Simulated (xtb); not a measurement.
xtb input (GFN2-xTB):

```bash
xtb mol.xyz --gfn 2 --sp --chrg 0 --uhf 2
```
mol.xyz:
```
4

Bi     0.00000000    -0.00000000     0.00000000
F     -1.73297608    -1.14048650     0.05547693
F     -0.05353946     1.99693961     0.56245796
F      1.78651554    -0.85645311    -0.61793489
```

Output:

```
-----------------------------------------------------------
     |                   =====================                   |
     |                           x T B                           |
     |                   =====================                   |
     |                         S. Grimme                         |
     |          Mulliken Center for Theoretical Chemistry        |
     |                    University of Bonn                     |
      -----------------------------------------------------------

   xtb is free software: you can redistribute it and/or modify it under
   the terms of the GNU Lesser General Public License as published by
   the Free Software Foundation, either version 3 of the License, or
   (at your option) any later version.

   xtb is distributed in the hope that it will be useful,
   but WITHOUT ANY WARRANTY; without even the implied warranty of
   MERCHANTABILITY or FITNESS FOR A PARTICULAR PURPOSE.  See the
   GNU Lesser General Public License for more details.

   Cite this work as:
   * C. Bannwarth, E. Caldeweyher, S. Ehlert, A. Hansen, P. Pracht,
     J. Seibert, S. Spicher, S. Grimme, WIREs Comput. Mol. Sci., 2020, 11,
     e01493. DOI: 10.1002/wcms.1493

   for GFN2-xTB:
   * C. Bannwarth, S. Ehlert and S. Grimme., J. Chem. Theory Comput., 2019,
     15, 1652-1671. DOI: 10.1021/acs.jctc.8b01176
   for GFN1-xTB:
   * S. Grimme, C. Bannwarth, P. Shushkov, J. Chem. Theory Comput., 2017,
     13, 1989-2009. DOI: 10.1021/acs.jctc.7b00118
   for GFN0-xTB:
   * P. Pracht, E. Caldeweyher, S. Ehlert, S. Grimme, ChemRxiv, 2019, preprint.
     DOI: 10.26434/chemrxiv.8326202.v1
   for GFN-FF:
   * S. Spicher and S. Grimme, Angew. Chem. Int. Ed., 2020, 59, 15665-15673.
     DOI: 10.1002/anie.202004239

   for ALPB and GBSA implicit solvation:
   * S. Ehlert, M. Stahn, S. Spicher, S. Grimme, J. Chem. Theory Comput.,
     2021, 17, 4250-4261. DOI: 10.1021/acs.jctc.1c00471

   for ddCOSMO and CPCM-X implicit solvation:
   * M. Stahn, S. Ehlert, S. Grimme, J. Phys. Chem. A,
     2023, XX, XXXX-XXXX. DOI: 10.1021/acs.jpca.3c04382

   for DFT-D4:
   * E. Caldeweyher, C. Bannwarth and S. Grimme, J. Chem. Phys., 2017,
     147, 034112. DOI: 10.1063/1.4993215
   * E. Caldeweyher, S. Ehlert, A. Hansen, H. Neugebauer, S. Spicher,
     C. Bannwarth and S. Grimme, J. Chem. Phys., 2019, 150, 154122.
     DOI: 10.1063/1.5090222
   * E. Caldeweyher, J.-M. Mewes, S. Ehlert and S. Grimme, Phys. Chem. Chem. Phys.
     2020, 22, 8499-8512. DOI: 10.1039/D0CP00502A

   for sTDA-xTB:
   * S. Grimme and C. Bannwarth, J. Chem. Phys., 2016, 145, 054103.
     DOI: 10.1063/1.4959605

   in the mass-spec context:
   * V. Asgeirsson, C. Bauer and S. Grimme, Chem. Sci., 2017, 8, 4879.
[...]
        15                         -0.1506266              -4.0988 (LUMO)
        16                         -0.1506266              -4.0988
      -------------------------------------------------------------
                  HL-Gap            0.1898480 Eh            5.1660 eV
             Fermi-level           -0.3691071 Eh          -10.0439 eV

 transition dipole moment (au) for excitation:          13          14
     X       Y       Z
   0.0588  -0.0759   0.2752  total (au/Debye):    0.291   0.741
 dE (eV)             :    3.455
 oscillator strength :  0.10167E-01

 SCC (total)                   0 d,  0 h,  0 min,  0.007 sec
 SCC setup                      ...        0 min,  0.000 sec (  2.786%)
 Dispersion                     ...        0 min,  0.000 sec (  0.553%)
 classical contributions        ...        0 min,  0.000 sec (  0.795%)
 integral evaluation            ...        0 min,  0.001 sec ( 12.635%)
 iterations                     ...        0 min,  0.003 sec ( 45.931%)
 molecular gradient             ...        0 min,  0.001 sec ( 17.160%)
 printout                       ...        0 min,  0.001 sec ( 18.687%)

         :::::::::::::::::::::::::::::::::::::::::::::::::::::
         ::                     SUMMARY                     ::
         :::::::::::::::::::::::::::::::::::::::::::::::::::::
         :: total energy             -16.479759500330 Eh    ::
         :: gradient norm              0.060325113731 Eh/a0 ::
         :: HOMO-LUMO gap              5.166026346329 eV    ::
         ::.................................................::
         :: SCC energy               -16.481630551527 Eh    ::
         :: -> isotropic ES            0.096802017972 Eh    ::
         :: -> anisotropic ES         -0.000562137754 Eh    ::
         :: -> anisotropic XC         -0.000102279177 Eh    ::
         :: -> dispersion             -0.001708992856 Eh    ::
         :: repulsion energy           0.001871051197 Eh    ::
         :: add. restraining           0.000000000000 Eh    ::
         :: total charge               0.000000000005 e     ::
         :::::::::::::::::::::::::::::::::::::::::::::::::::::

           -------------------------------------------------
          |                Property Printout                |
           -------------------------------------------------

    * Orbital Energies and Occupations

         #    Occupation            Energy/Eh            Energy/eV
      -------------------------------------------------------------
         1        2.0000           -1.1276974             -30.6862
         2        2.0000           -0.8175316             -22.2462
         3        2.0000           -0.8175315             -22.2462
         4        2.0000           -0.7786360             -21.1878
         5        2.0000           -0.5484038             -14.9228
         6        2.0000           -0.5484038             -14.9228
         7        2.0000           -0.5304984             -14.4356
         8        2.0000           -0.5195156             -14.1367
         9        2.0000           -0.5195155             -14.1367
        10        2.0000           -0.5191402             -14.1265
        11        2.0000           -0.5190518             -14.1241
        12        2.0000           -0.5190517             -14.1241
        13        1.0000           -0.4674360             -12.7196
        14        1.0000           -0.3404746              -9.2648 (HOMO)
        15                         -0.1506266              -4.0988 (LUMO)
        16                         -0.1506266              -4.0988
Note: The following floating-point exceptions are signalling: IEEE_UNDERFLOW_FLAG IEEE_DENORMAL
normal termination of xtb
      -------------------------------------------------------------
                  HL-Gap            0.1898480 Eh            5.1660 eV
             Fermi-level           -0.3691071 Eh          -10.0439 eV

     #   Z          covCN         q      C6AA      α(0)
     1  83 Bi       2.140     0.993   456.985    41.932
     2   9 F        0.713    -0.331    12.693     4.207
     3   9 F        0.713    -0.331    12.693     4.207
     4   9 F        0.713    -0.331    12.693     4.207

 Mol. C6AA /au·bohr⁶  :        987.204200
 Mol. C8AA /au·bohr⁸  :      85215.411938
 Mol. α(0) /au        :         54.553374

Wiberg/Mayer (AO) data.
largest (>0.10) Wiberg bond orders for each atom

 ---------------------------------------------------------------------------
     #   Z sym  total        # sym  WBO       # sym  WBO       # sym  WBO
 ---------------------------------------------------------------------------
     1  83 Bi   1.591 --     3 F    0.530     2 F    0.530     4 F    0.530
     2   9 F    0.885 --     1 Bi   0.530     3 F    0.177     4 F    0.177
     3   9 F    0.885 --     1 Bi   0.530     2 F    0.177     4 F    0.177
     4   9 F    0.885 --     1 Bi   0.530     3 F    0.177     2 F    0.177
 ---------------------------------------------------------------------------

Topologies differ in total number of bonds
Writing topology from bond orders to xtbtopo.mol

molecular dipole:
                 x           y           z       tot (Debye)
 q only:       -0.000       0.000       0.000
   full:       -0.000       0.000       0.000       0.000
molecular quadrupole (traceless):
                xx          xy          yy          xz          yz          zz
 q only:       -3.354      -0.602      -3.042       2.182      -2.819       6.396
  q+dip:       -4.297      -0.771      -3.897       2.796      -3.611       8.194
   full:       -3.315      -0.595      -3.006       2.157      -2.786       6.321

           -------------------------------------------------
          | TOTAL ENERGY              -16.479759500330 Eh   |
          | GRADIENT NORM               0.060325113731 Eh/α |
          | HOMO-LUMO GAP               5.166026346329 eV   |
           -------------------------------------------------

------------------------------------------------------------------------
------------------------------------------------------------------------
 total:
 SCF:
```
